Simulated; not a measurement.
The numbers below are computed, except where a source is named.
Kinetic energies: the exact non-interacting value of the Kohn-Sham orbitals and orbital-free approximations, in hartree. Species: N [He] 2s2 2p3; Si3+ [Ne] 3s1; Bi3+ [Hg]; Br25+ [Ne]. Code: a radial shooting solver on a logarithmic mesh with Libxc functionals. Model: non-relativistic Kohn-Sham, LDA (Slater exchange, Perdew-Wang correlation), spin-polarised, spherical densities, point nucleus. Every spin shell is full or empty, so the densities are truly spherical. Functionals are evaluated on that one density, not self-consistently.

[
 {"functional": "exact", "N": "53.8601", "Si3+": "285.451", "Bi3+": "20082.3", "Br25+": "2154.37"},
 {"functional": "Thomas-Fermi", "N": "48.908", "Si3+": "263.88", "Bi3+": "19168", "Br25+": "2019.9"},
 {"functional": "von Weizsacker", "N": "43.480", "Si3+": "181.87", "Bi3+": "7017.9", "Br25+": "1228.4"},
 {"functional": "TF + vW", "N": "92.389", "Si3+": "445.75", "Bi3+": "26185", "Br25+": "3248.3"},
 {"functional": "TF + vW/9", "N": "53.739", "Si3+": "284.09", "Bi3+": "19947", "Br25+": "2156.4"},
 {"functional": "LC94", "N": "53.899", "Si3+": "285.95", "Bi3+": "20088", "Br25+": "2170.2"},
 {"functional": "APBEK", "N": "53.943", "Si3+": "286.31", "Bi3+": "20092", "Br25+": "2171.8"},
 {"functional": "revAPBEK", "N": "54.285", "Si3+": "287.43", "Bi3+": "20119", "Br25+": "2178.8"},
 {"functional": "Perdew 92", "N": "53.749", "Si3+": "284.13", "Bi3+": "19949", "Br25+": "2156.7"},
 {"functional": "LKT", "N": "77.929", "Si3+": "378.53", "Bi3+": "23232", "Br25+": "2785.9"},
 {"functional": "PG1", "N": "74.198", "Si3+": "361.32", "Bi3+": "22537", "Br25+": "2670.9"},
 {"functional": "DePristo-Kress", "N": "53.452", "Si3+": "285.72", "Bi3+": "20043", "Br25+": "2171.0"},
 {"functional": "Ernzerhof", "N": "54.511", "Si3+": "286.24", "Bi3+": "19989", "Br25+": "2173.7"}
]

Run times: 4 timed runs behind this took 0.06 to 0.2 s of wall time each, on one thread (processor not recorded).
